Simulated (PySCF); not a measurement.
Compound: C₅H₅BrClN.
Geometry (PBE0-D3(BJ)/def2-SVP, Å), atoms numbered from 1 in this order:
```xyz
13
C5H5BrClN angstrom
C     -1.6912   -0.4640   -0.0450
N     -0.2623   -0.2815   -0.0880
C      0.6727   -1.2865   -0.0597
Cl     0.1904   -2.9268   -0.0188
C      1.9386   -0.7479   -0.0720
C      1.7790    0.6620   -0.1055
C      0.4250    0.9093   -0.1113
Br    -0.4510    2.5516   -0.1497
H     -2.0408   -0.6486    0.9829
H     -2.1779    0.4405   -0.4286
H     -1.9714   -1.3197   -0.6724
H      2.8681   -1.3110   -0.0622
H      2.5618    1.4159   -0.1272
```

Computed with PySCF, PBE0-D3(BJ)/def2-SVP geometry optimisation, gas phase.

Masses are those of the commonest isotopes; rigid-rotor values at the optimised geometry. 

(1) Give the principal moments of inertia and the rotational constants in cm⁻¹.

(2) Classify the top.

(3) What does the inertial defect say?

(4) Give the other two planar moments, Paa and Pbb, and the rms extents of the mass along the axes.

(5) Where do the levels up to J = 2 lie, in MHz?

(6) Predict some low-J microwave lines.

Results:

(1) Ia = 155.44, Ib = 848.94, Ic = 1001.15 u·Å²; 505379 MHz·u·Å²/I gives 3251, 595.3 and 504.8 MHz, that is A = 0.10845, B = 0.01986, C = 0.01684 cm⁻¹.

(2) A near-prolate asymmetric top. Ray's parameter κ = (2B − A − C)/(A − C) = -0.934; −1 is the prolate and +1 the oblate limit.

(3) Not planar: Δ = Ic − Ia − Ib = -3.24 u·Å². For a rigid frame Δ = −2 Σ m c², so Σ m c² = 1.62 u·Å² lies off the ab plane: 1.61 from hydrogen and 0.01 from heavier atoms. The atom farthest from that plane is 1.04 Å away.

(4) Paa = Σ m a² = (Ib + Ic − Ia)/2 = 847.32 and Pbb = Σ m b² = (Ia + Ic − Ib)/2 = 153.82 u·Å². With the mass M = 192.93 u, the rms extents √(P/M) along a, b and c are 2.10, 0.89, 0.09 Å.

(5) Above 0(0,0):
J = 1: 1(0,1) 1100, 1(1,1) 3756, 1(1,0) 3847
J = 2: 2(0,2) 3298, 2(1,2) 5866, 2(1,1) 6137, 2(2,1) 14105, 2(2,0) 14107
Those of J = 1 are B + C, A + C and A + B.

(6) The dipole components are |μa| = 0.05 D, |μb| = 1.22 D, |μc| = 0.01 D. Intensities carry the squares of the components, which stand as 0.00 : 1.00 : 0.00 (a : b : c). Some of the stronger lines:

```json
{"type": "b", "branch": "Q", "J(Ka,Kc)": "1(1,0) ← 1(0,1)", "MHz": "2746", "lower level (cm⁻¹)": "0.037"}
{"type": "b", "branch": "Q", "J(Ka,Kc)": "2(1,1) ← 2(0,2)", "MHz": "2839", "lower level (cm⁻¹)": "0.110"}
{"type": "b", "branch": "R", "J(Ka,Kc)": "1(1,1) ← 0(0,0)", "MHz": "3756", "lower level (cm⁻¹)": "0.000"}
{"type": "b", "branch": "R", "J(Ka,Kc)": "2(1,2) ← 1(0,1)", "MHz": "4766", "lower level (cm⁻¹)": "0.037"}
{"type": "b", "branch": "Q", "J(Ka,Kc)": "2(2,0) ← 2(1,1)", "MHz": "7970", "lower level (cm⁻¹)": "0.205"}
{"type": "b", "branch": "Q", "J(Ka,Kc)": "2(2,1) ← 2(1,2)", "MHz": "8239", "lower level (cm⁻¹)": "0.196"}
{"type": "b", "branch": "R", "J(Ka,Kc)": "2(2,1) ← 1(1,0)", "MHz": "10259", "lower level (cm⁻¹)": "0.128"}
{"type": "b", "branch": "R", "J(Ka,Kc)": "2(2,0) ← 1(1,1)", "MHz": "10351", "lower level (cm⁻¹)": "0.125"}
```

PBE0-D3(BJ)/def2-SVP frequencies: not computed here. Zero-point vibration and centrifugal distortion are left out. A rigid rotor knows nothing of internal rotation, which can split or shift real lines. Quadrupole hyperfine structure (14N, 35Cl, 79Br) is left out.

The run took 46 s on one thread of an Arm Neoverse V1, shared host with 32 logical CPUs at a one-minute load of 6.4, and the process peaked at 0.81 GiB of memory. That covers the optimisation of the geometry.
